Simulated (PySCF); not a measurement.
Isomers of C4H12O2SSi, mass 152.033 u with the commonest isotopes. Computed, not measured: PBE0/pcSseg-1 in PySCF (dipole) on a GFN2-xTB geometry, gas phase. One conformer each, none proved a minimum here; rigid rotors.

Question: Order these by rotational constant C, largest first.
A. `[CH3:1][O:2][Si@H:3]([CH3:4])[O:5][CH2:6][CH2:7][SH:8]` with C1–O2–Si3–C4 -62°, O2–Si3–O5–C6 -38°, Si3–O5–C6–C7 -77°, O5–C6–C7–S8 73°, C6–C7–S8–H 50°
B. `[CH3:1][O:2][SiH2:3][O:4][CH2:5][C@H:6]([CH3:7])[SH:8]` with C1–O2–Si3–O4 178°, O2–Si3–O4–C5 177°, Si3–O4–C5–C6 -179°, O4–C5–C6–C7 -177°, C5–C6–S8–H -47°
C. `[CH3:1][O:2][SiH2:3][O:4][C@H:5]([CH3:6])[CH2:7][SH:8]` with C1–O2–Si3–O4 -172°, O2–Si3–O4–C5 -82°, Si3–O4–C5–C6 177°, O4–C5–C7–S8 62°, C5–C7–S8–H -62°

Answer: A (739.0 MHz), C (722.5 MHz), B (512.5 MHz).

Question: Order these by rotational constant B, largest first.
A. `[CH3:1][O:2][SiH2:3][O:4][C@H:5]([CH3:6])[CH2:7][SH:8]` with C1–O2–Si3–O4 -172°, O2–Si3–O4–C5 -82°, Si3–O4–C5–C6 177°, O4–C5–C7–S8 62°, C5–C7–S8–H -62°
B. `[CH3:1][O:2][SiH2:3][O:4][CH2:5][C@H:6]([CH3:7])[SH:8]` with C1–O2–Si3–O4 178°, O2–Si3–O4–C5 177°, Si3–O4–C5–C6 -179°, O4–C5–C6–C7 -177°, C5–C6–S8–H -47°
C. `[CH3:1][O:2][Si@H:3]([CH3:4])[O:5][CH2:6][CH2:7][SH:8]` with C1–O2–Si3–C4 -62°, O2–Si3–O5–C6 -38°, Si3–O5–C6–C7 -77°, O5–C6–C7–S8 73°, C6–C7–S8–H 50°

Answer: A (995.3 MHz), C (932.9 MHz), B (580.4 MHz).

Question: Order these by dipole moment, largest first.
A. `[CH3:1][O:2][Si@H:3]([CH3:4])[O:5][CH2:6][CH2:7][SH:8]` with C1–O2–Si3–C4 -62°, O2–Si3–O5–C6 -38°, Si3–O5–C6–C7 -77°, O5–C6–C7–S8 73°, C6–C7–S8–H 50°
B. `[CH3:1][O:2][SiH2:3][O:4][CH2:5][C@H:6]([CH3:7])[SH:8]` with C1–O2–Si3–O4 178°, O2–Si3–O4–C5 177°, Si3–O4–C5–C6 -179°, O4–C5–C6–C7 -177°, C5–C6–S8–H -47°
C. `[CH3:1][O:2][SiH2:3][O:4][C@H:5]([CH3:6])[CH2:7][SH:8]` with C1–O2–Si3–O4 -172°, O2–Si3–O4–C5 -82°, Si3–O4–C5–C6 177°, O4–C5–C7–S8 62°, C5–C7–S8–H -62°

Answer: B (3.00 D), C (2.63 D), A (1.38 D).

| SMILES | point group | Ia (u·Å²) | Ib (u·Å²) | Ic (u·Å²) | κ | μa (D) | μb (D) | μc (D) |
| --- | --- | --- | --- | --- | --- | --- | --- | --- |
| CO[Si@H](C)OCCS | C1 | 258.98 | 541.71 | 683.88 | -0.68 | 0.55 | 0.45 | 1.18 |
| CO[SiH2]O[C@H](C)CS | C1 | 263.76 | 507.78 | 699.53 | -0.54 | 1.87 | 1.06 | 1.51 |
| CO[SiH2]OC[C@H](C)S | C1 | 158.70 | 870.71 | 986.04 | -0.95 | 1.90 | 2.31 | 0.12 |

Run times: 3 timed runs behind this (PBE0/pcSseg-1 NMR shielding; inputs of 20 atoms) needed 72 to 74 s of wall time each, on one thread of Arm Neoverse N1. The hosts were shared with other jobs.
